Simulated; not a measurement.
```yaml
crystal:
  periodic: [false, false, false]
  atoms:
    - {symbol: In, position_ang: [0.698053, 1.216346, 0.004608]}
    - {symbol: H, position_ang: [2.391517, 0.980568, 0.053227]}
    - {symbol: H, position_ang: [-0.343286, 2.572672, -0.030155]}
    - {symbol: N, position_ang: [-0.332090, -0.551917, -0.022343]}
    - {symbol: C, position_ang: [-0.918543, -1.597305, -0.008312]}
    - {symbol: O, position_ang: [-1.495660, -2.620364, 0.002985]}
basis:
  gaussian: {orbitals: def2-SVP}
total_charge: 1
magnetization: {spin_polarized: true, initial_magnetization: 1}
hamiltonian: {xc: {name: HF}}
correlation: {method: ccsd_t}
accuracy: high
```

```sh
$ dft run in.yaml --threads 4 --pin off --events-out ev --progress --plain --max-ram 3916MiB
```

Output, abridged:

```
Functional definition: HF
1769 factors; integrals over basis functions are off by at most 3.3e-9 eV
mean field evaluation 1: about -9707.9013 eV, gradient 3.8e1 eV
mean field evaluation 2: about -9707.9158 eV, gradient 3.8e1 eV
mean field evaluation 4: about -9715.8660 eV, gradient 5.3e0 eV
mean field evaluation 8: about -9717.1574 eV, gradient 1.2e0 eV
mean field evaluation 16: about -9717.2260 eV, gradient 2.6e-5 eV
mean field evaluation 32: about -9717.2260 eV, gradient 1.7e-2 eV
mean field evaluation 64: about -9717.0588 eV, gradient 1.6e-1 eV
mean field evaluation 96: about -9717.0094 eV, gradient 9.9e-1 eV
mean field evaluation 128: about -9717.0587 eV, gradient 7.7e-2 eV
mean field evaluation 160: about -9715.2436 eV, gradient 5.2e0 eV
mean field evaluation 192: about -9713.0482 eV, gradient 1.3e-2 eV
mean field evaluation 224: about -9712.2267 eV, gradient 4.7e-3 eV
mean field evaluation 256: about -9711.7853 eV, gradient 1.3e0 eV
mean field evaluation 288: about -9712.1046 eV, gradient 1.6e0 eV
mean field evaluation 320: about -9709.3360 eV, gradient 1.7e-2 eV
mean field evaluation 352: about -9707.7140 eV, gradient 7.8e-2 eV
mean field evaluation 384: about -9712.2195 eV, gradient 1.5e0 eV
mean field -9717.22597275 eV, -357.1014679261 hartree, gradient 8.8e-8 eV, S^2 0.909654; 7 other end points of the search recorded, 0 dependent functions left out
determinant -9717.22597275 eV, -357.1014679261 hartree, with singles and doubles -9731.69693139 eV, -357.6332658476 hartree
determinant -9717.05893773 eV, -357.0953295023 hartree, with singles and doubles -9731.46827411 eV, -357.6248628474 hartree
determinant -9717.22597275 eV, -357.1014679261 hartree, with singles and doubles -9731.70794043 eV, -357.6336704223 hartree
determinant -9717.05893773 eV, -357.0953295023 hartree, with singles and doubles -9731.47352988 eV, -357.6250559934 hartree
7 core orbitals not correlated: weight in the atoms' cores, before any rotation towards them, 1.000 or more for the frozen orbitals, at most 0.000 for the correlated occupied ones
reference -9717.22597275 eV, -357.1014679261 hartree; 15, 14 occupied and 56, 57 virtual orbitals, 1769 factors
second order -13.28341389 eV of doubles, -0.00000000 eV of singles
cycle   1  -14.48196716 eV  change    5.2e-7 eV  update   2.4e-6
cycle   2  -14.48196739 eV  change   -2.3e-7 eV  update   2.0e-6
cycle   3  -14.48196831 eV  change   -9.2e-7 eV  update   1.8e-6
cycle   4  -14.48197054 eV  change   -2.2e-6 eV  update   1.6e-6
cycle   5  -14.48197080 eV  change   -2.5e-7 eV  update   1.4e-6
cycle   6  -14.48197011 eV  change    6.9e-7 eV  update   1.3e-6
cycle   7  -14.48197042 eV  change   -3.1e-7 eV  update   1.2e-6
cycle   8  -14.48196971 eV  change    7.1e-7 eV  update   9.8e-7
cycle   9  -14.48196954 eV  change    1.7e-7 eV  update   5.7e-7
cycle  10  -14.48196947 eV  change    6.8e-8 eV  update   4.2e-7
cycle  11  -14.48196938 eV  change    9.2e-8 eV  update   2.6e-7
cycle  12  -14.48196935 eV  change    2.7e-8 eV  update   1.0e-7
cycle  13  -14.48196934 eV  change    1.2e-8 eV  update   4.4e-8
cycle  14  -14.48196932 eV  change    1.4e-8 eV  update   2.6e-8
cycle  15  -14.48196932 eV  change   -2.0e-9 eV  update   1.4e-8
cycle  16  -14.48196932 eV  change    2.5e-9 eV  update   6.9e-9
cycle  17  -14.48196932 eV  change    3.2e-9 eV  update   3.6e-9
cycle  18  -14.48196931 eV  change    4.1e-9 eV  update   1.3e-9
cycle  19  -14.48196931 eV  change    2.4e-9 eV  update  5.8e-10
cycle  20  -14.48196931 eV  change   9.1e-10 eV  update  2.8e-10
perturbative correction -0.54418296 eV, -0.0199983551 hartree
Total energy: -9732.25212502 eV, -357.6536688371 hartree
```

Hardware: 4 threads of Arm Neoverse V1 on a shared host. Wall time 49 s, peak host memory 0.79 GiB.

In the def2 sets In takes a core potential; there is no spin–orbit coupling. Correlated methods freeze 7 core orbitals; core or outer-core shells of In are correlated, in sets that lack core-valence functions. The charge 1 doublet is spin-contaminated (final ⟨S²⟩ up to 0.91, 0.75 for a pure state).
